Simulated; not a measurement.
## Molecular dynamics of C$_{2}$H$_{5}$OSi, charge +1

input.yaml

```yaml
crystal:
  periodic: [false, false, false]
  atoms:
    - { symbol: C, position_ang: [0.338085, 1.554733, -0.391665] }
    - { symbol: C, position_ang: [0.147784, 0.810086, 0.699792] }
    - { symbol: O, position_ang: [-0.122616, -0.510924, 0.673688] }
    - { symbol: Si, position_ang: [0.097982, -1.921072, -0.039547] }
    - { symbol: H, position_ang: [0.250074, 1.122854, -1.380913] }
    - { symbol: H, position_ang: [0.536524, 2.625051, -0.296657] }
    - { symbol: H, position_ang: [-0.02207, 1.241834, 1.662453] }
    - { symbol: H, position_ang: [0.67369, -2.008817, -1.386723] }
    - { symbol: H, position_ang: [-0.335644, -3.100652, 0.664869] }
total_charge: 1
magnetization:
  spin_polarized: true
basis:
  gaussian: { orbitals: def2-SVP }
hamiltonian:
  xc: pbe0
  dispersion: d4
md:
  timestep: 1.0
  n_steps: 150
  ensemble: nvt_langevin
  temperature: 1500.0
  initial_velocities: maxwell_boltzmann
  seed: 63008
  friction: 0.001
```

Run as:

```bash
$ dft run input.yaml --threads 2 --pin off --max-ram 3072MiB --backend cpu --events-out ev --progress --plain --runs-dir out
```

It goes on from the last frame of an earlier run, with new velocities.

Output, in part (step lines, the closing report, with atoms numbered from 0; the dipole of an ion depends on the origin):

```
md step     0: t =     0.00 fs  T =  1333.3 K  F+E_penalty+E_count = -12057.50803632 eV  E_kin = 1.551120 eV  (42 SCF iters)
[... lines left out ...]
Total energy: -12056.22919254 eV, -443.0582508203 hartree
Atom 0 at     1.262383     0.985550     1.142264 Å, force     1.441392    -0.088461     1.162510 eV/Å
Atom 1 at     0.243309     0.191704     0.783729 Å, force    -2.892275     0.447353     1.402337 eV/Å
Atom 2 at    -0.169679    -0.404251    -0.501287 Å, force     0.968080     0.465615     1.916434 eV/Å
Atom 3 at    -0.677174    -1.910942    -0.675298 Å, force     2.073946    -0.063160    -2.266610 eV/Å
Atom 4 at     2.226729     1.355313     0.639868 Å, force    -1.709604    -0.767766     0.035786 eV/Å
Atom 5 at     1.331572     1.221771     2.296526 Å, force    -0.636909    -0.394434    -2.289657 eV/Å
Atom 6 at    -0.685697     0.034456     1.501143 Å, force     2.210483     0.338813    -1.111305 eV/Å
Atom 7 at    -1.921294    -2.613456    -0.410932 Å, force    -0.587453     0.122485     0.603239 eV/Å
Atom 8 at     0.384815    -2.544074    -1.574320 Å, force    -0.867659    -0.060445     0.547264 eV/Å
Dipole moment:    -0.370305    -0.843003    -0.041833 e Å
```

The steps, from the saved trajectory:

```csv
time (fs),T (K),potential energy less start (eV)
0,1333,0.000
5,1063,0.369
10,1126,0.388
15,697,0.899
20,866,0.788
25,867,0.840
30,1048,0.646
35,1090,0.599
40,1061,0.671
45,891,0.910
50,935,0.882
55,908,0.990
60,1231,0.638
65,1214,0.725
70,1180,0.764
75,1054,0.887
80,894,1.062
85,818,1.220
90,1024,0.997
95,1004,1.049
100,1283,0.760
105,1595,0.552
110,1429,0.642
115,1741,0.331
120,1386,0.793
125,1263,0.916
130,1402,0.858
135,1457,0.806
140,1263,1.163
145,1263,1.175
150,1160,1.279
```

All steps were run. The mean temperature of the second half is 18 % below the set value. A run of 0.15 ps of so small a system gives no equilibrium averages.

The same pairs are bonded in the first frame and the last. Pairs count as bonded within 1.25 times the sum of covalent radii (0.12 Å more for H–H).

Last frame:

```xyz
9
Properties=species:S:1:pos:R:3
C 1.262 0.986 1.142
C 0.243 0.192 0.784
O -0.170 -0.404 -0.501
Si -0.677 -1.911 -0.675
H 2.227 1.355 0.640
H 1.332 1.222 2.296
H -0.686 0.035 1.501
H -1.921 -2.614 -0.411
H 0.385 -2.544 -1.574
```

Time of the run: 10 min on 2 threads of Arm Neoverse N1, on a shared host, peak memory 0.21 GiB.
